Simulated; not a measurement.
Geometry (Å), basis 6-31G*:
```xyz
16

C     -1.58886     0.18633     0.42133
C     -1.19029    -1.06588    -0.37689
C      0.33970    -1.17868    -0.19983
C      0.76193     0.21560     0.15646
C     -0.40705     1.14417     0.20776
N      2.03489     0.68314    -0.17994
H     -1.67612    -0.05806     1.48306
H     -2.54257     0.60618     0.09919
H     -1.72525    -1.96109    -0.05761
H     -1.42091    -0.90861    -1.43352
H      0.82866    -1.53864    -1.11478
H      0.59522    -1.90190     0.58705
H     -0.32853     1.90316     0.99395
H     -0.52677     1.69323    -0.74302
H      2.28280     1.56582     0.24571
H      2.77670     0.00870    -0.05341
```

Output of a run of the program:

```
WARN dft: RAYON_NUM_THREADS=12 ignored (pool sized by the plan → 12); use --threads N
Functional definition: PBE0
integrals: 0.08 GiB planned
1181 factors; integrals over basis functions are off by at most 7.9e-4 eV
0.18 GiB of the device are held for the grids
0.45 GiB of device memory are held for the factors and their scratch space
mean field: 0.37 GiB planned
mean field evaluation 1: about -6821.0381 eV, gradient 4.1e1 eV
mean field evaluation 2: about -6818.8724 eV, gradient 4.6e1 eV
mean field evaluation 4: about -6828.7439 eV, gradient 8.1e-1 eV
mean field evaluation 8: about -6828.7399 eV, gradient 6.3e-2 eV
mean field evaluation 16: about -6828.7399 eV, gradient 8.4e-5 eV
mean field -6828.73987872 eV, -250.9515618569 hartree, gradient 8.4e-5 eV, S^2 0.753949; 0 other end points of the search recorded, 0 dependent functions left out
reference -6828.73989768 eV, -250.9515625535 hartree; 24, 23 occupied and 86, 87 virtual orbitals, 1181 factors
Total energy: -6828.73989768 eV, -250.9515625535 hartree
```

**Question.** Write an input that produces this run.

**Answer.** One answer among several that fit: 
Input:
```yaml
crystal:
  periodic: [false, false, false]
  atoms:
    - {symbol: C, position_ang: [-1.58885603, 0.18632796, 0.42132692]}
    - {symbol: C, position_ang: [-1.19029156, -1.06587965, -0.37689362]}
    - {symbol: C, position_ang: [0.33969516, -1.17868161, -0.19982565]}
    - {symbol: C, position_ang: [0.76192652, 0.21559960, 0.15646340]}
    - {symbol: C, position_ang: [-0.40705398, 1.14416582, 0.20776075]}
    - {symbol: N, position_ang: [2.03489159, 0.68314404, -0.17994448]}
    - {symbol: H, position_ang: [-1.67611812, -0.05806292, 1.48305856]}
    - {symbol: H, position_ang: [-2.54256596, 0.60618139, 0.09919303]}
    - {symbol: H, position_ang: [-1.72524699, -1.96109145, -0.05760778]}
    - {symbol: H, position_ang: [-1.42091390, -0.90860541, -1.43351755]}
    - {symbol: H, position_ang: [0.82866055, -1.53863764, -1.11478316]}
    - {symbol: H, position_ang: [0.59521639, -1.90190222, 0.58705199]}
    - {symbol: H, position_ang: [-0.32852723, 1.90316199, 0.99395228]}
    - {symbol: H, position_ang: [-0.52676504, 1.69322723, -0.74302386]}
    - {symbol: H, position_ang: [2.28279902, 1.56582394, 0.24570709]}
    - {symbol: H, position_ang: [2.77669928, 0.00870390, -0.05340987]}
basis:
  gaussian:
    orbitals: 6-31G*
hamiltonian:
  xc: {name: PBE0}
magnetization: {spin_polarized: true, initial_magnetization: 1}
```
